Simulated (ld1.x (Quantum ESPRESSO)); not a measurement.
**curium (Cm): TM semilocal pseudisation with PBEsol, scalar-relativistic reference atom.**

```json
{"Element": "Cm (Z = 96)", "Generator": "ld1.x (Quantum ESPRESSO) 7.5", "Type": "norm-conserving Troullier–Martins (semilocal form)", "Functional": "PBEsol", "Relativity": "scalar-relativistic", "Frozen core": "[Rn]", "Valence charge": "10", "Reference configuration": "5f6 6d2 7s2 7p0", "Partial waves": "7s (bound): rc 2.35 bohr; 7p (bound, empty): rc 3.15 bohr; 6d (bound): rc 2.65 bohr; 5f (bound): rc 1.40 bohr", "Local potential": "the f channel", "Core correction": "a·sin(br)/r model core inside 0.70 bohr"}
```

All-electron outer shells of the reference configuration (PBEsol, scalar-relativistic, ld1.x):

| shell | level (eV) | outermost node (bohr) | outermost maximum (bohr) |
| --- | --- | --- | --- |
| 6s | -59.37 | 0.71 | 1.22 |
| 6p | -28.38 | 0.81 | 1.47 |
| 5f | -10.60 | 0.40 | 0.90 |
| 7s | -4.98 | 1.58 | 3.11 |
| 6d | -2.90 | 0.97 | 2.14 |
| 7p | -1.16 | 2.01 | 4.53 |

(1) Estimate the cutoffs (Ry, on a coarse ladder) from which the occupation-weighted sum of valence levels, in a spherical-Bessel basis at the reference potential, stays within 10 and 1 mRy of its value at 400 Ry.

(2) Which valence shell sets the plane-wave cutoff?

(3) Tests: 5f7 6d1 7s2 7p0; 5f7 6d1 7s1 7p0; 5f7 6d1 7s0 7p0; 5f8 6d1 7s0 7p0; 5f7 6d2 7s1 7p0; 5f6 6d2 7s1 7p0; 5f7 6d1.5 7s1.5 7p0. Which has the largest error in its energy relative to the reference configuration, and how large is it?

## Answers

(1) 140 Ry and 160 Ry.

(2) 5f: its level needs 140 Ry to come within 1 mRy, against 30 Ry for 7s.

(3) 5f8 6d1 7s0 7p0, with -1581 meV (all-electron minus pseudo) on -0.69 eV.

The calculation behind this needed 3.5 s of wall time on one thread (processor not recorded).
